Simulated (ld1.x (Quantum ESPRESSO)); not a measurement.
## BLYP PAW dataset for Si, scalar-relativistic all-electron reference.

The input file (ld1.x (Quantum ESPRESSO) 7.5):

```
&input
   title='Si', zed=14., rel=1, dft='BLYP', iswitch=3,
   config='[Ne] 3s2 3p2',
   nld=2, rlderiv=2.50, eminld=-3.0, emaxld=5.0, deld=0.02
 /
 &inputp
   pseudotype=3, lpaw=.true., tm=.true., lloc=-1, rcloc=2.25,
   nlcc=.true., new_core_ps=.true., rcore=2.00,
   which_augfun='BG', rmatch_augfun=1.25,
   file_pseudopw='Si.UPF', file_wfcaegen='ae.wfc', file_wfcncgen='nc.wfc', file_beta='beta', file_chi='chi', file_wfcusgen='us.wfc'
 /
4
3S  1  0   2.00   0.00  1.45  1.95  0.0
3S  1  0   0.00  -0.35  1.45  1.95  0.0
3P  2  1   2.00   0.00  1.75  2.30  0.0
3P  2  1   0.00   2.50  1.75  2.30  0.0
 &test
   configts(1)='3s2 3p2'
 /
```

Command:

```bash
ld1.x < Si.in > Si.out
```

The program printed (shortened: banner, matrices, multipoles, cross overlaps and the repeated all-electron block are left out):

```
[... start of the log left out ...]
     [... 1 repeated lines left out ...]
     WARNING: using Bloechl style augmentation functions is not a good idea, as analytical overlap are not implemented in pwscf: use BESSEL or GAUSS instead.
     [... 1 repeated lines left out ...]
     WARNING: using Bloechl style augmentation functions is not a good idea, as analytical overlap are not implemented in pwscf: use BESSEL or GAUSS instead.
     [... 1 repeated lines left out ...]
     WARNING: using Bloechl style augmentation functions is not a good idea, as analytical overlap are not implemented in pwscf: use BESSEL or GAUSS instead.
     [... 1 repeated lines left out ...]
     WARNING: using Bloechl style augmentation functions is not a good idea, as analytical overlap are not implemented in pwscf: use BESSEL or GAUSS instead.
     [... 1 repeated lines left out ...]
     WARNING: using Bloechl style augmentation functions is not a good idea, as analytical overlap are not implemented in pwscf: use BESSEL or GAUSS instead.
     [... 1 repeated lines left out ...]
     WARNING: using Bloechl style augmentation functions is not a good idea, as analytical overlap are not implemented in pwscf: use BESSEL or GAUSS instead.
     [... 1 repeated lines left out ...]
     WARNING: using Bloechl style augmentation functions is not a good idea, as analytical overlap are not implemented in pwscf: use BESSEL or GAUSS instead.
     [... 1 repeated lines left out ...]
     WARNING: using Bloechl style augmentation functions is not a good idea, as analytical overlap are not implemented in pwscf: use BESSEL or GAUSS instead.
     [... 1 repeated lines left out ...]
     WARNING: using Bloechl style augmentation functions is not a good idea, as analytical overlap are not implemented in pwscf: use BESSEL or GAUSS instead.
     [... 1 repeated lines left out ...]
     WARNING: using Bloechl style augmentation functions is not a good idea, as analytical overlap are not implemented in pwscf: use BESSEL or GAUSS instead.
     [... 1 repeated lines left out ...]
     WARNING: using Bloechl style augmentation functions is not a good idea, as analytical overlap are not implemented in pwscf: use BESSEL or GAUSS instead.
     [... 1 repeated lines left out ...]
     WARNING: using Bloechl style augmentation functions is not a good idea, as analytical overlap are not implemented in pwscf: use BESSEL or GAUSS instead.
     [... 1 repeated lines left out ...]
     WARNING: using Bloechl style augmentation functions is not a good idea, as analytical overlap are not implemented in pwscf: use BESSEL or GAUSS instead.
     [... 1 repeated lines left out ...]
     WARNING: using Bloechl style augmentation functions is not a good idea, as analytical overlap are not implemented in pwscf: use BESSEL or GAUSS instead.
     Gaussians generated with zeta:    18.490000

 %%%%%%%%%%%%%%%%%%%%%%%%%%%%%%%%%%%%%%%%%%%%%%%%%%%%%%%%%%%%%%%%%%%%%%%%%%%%%%
     Error in routine new_paw_hamiltonian (1):
     negative rho
 %%%%%%%%%%%%%%%%%%%%%%%%%%%%%%%%%%%%%%%%%%%%%%%%%%%%%%%%%%%%%%%%%%%%%%%%%%%%%%

     stopping ...
```

The run stopped because the spherical valence density built from the smooth waves and the augmentation charge turned negative at some radius.

The run took about 0.18 s on one core of a shared server CPU.
